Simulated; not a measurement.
I₂Sb (SMILES [I][Sb][I]), doublet, geometry from GFN2-xTB (the spin is typed, not shown lowest) (all electrons, no relativity).

Input for the program:
Input:
```yaml
crystal:
  periodic: [false, false, false]
  atoms:
    - {symbol: Sb, position_ang: [1.05305002, 0.53019418, 0.29488379]}
    - {symbol: I, position_ang: [-0.87992306, 1.25449383, -1.52311924]}
    - {symbol: I, position_ang: [-0.13338922, -1.76468068, 1.23936314]}
basis:
  gaussian:
    orbitals: STO-3G
hamiltonian:
  xc: cam_b3lyp
magnetization: {spin_polarized: true, initial_magnetization: 1}
```

Question: What is the computed total energy (CAM-B3LYP/STO-3G)?

Answer: -543134.4761 eV

Question: Predict the <S^2> from CAM-B3LYP/STO-3G.

Answer: 0.752

Question: What is the computed number of basis functions (CAM-B3LYP/STO-3G)?

Answer: 81
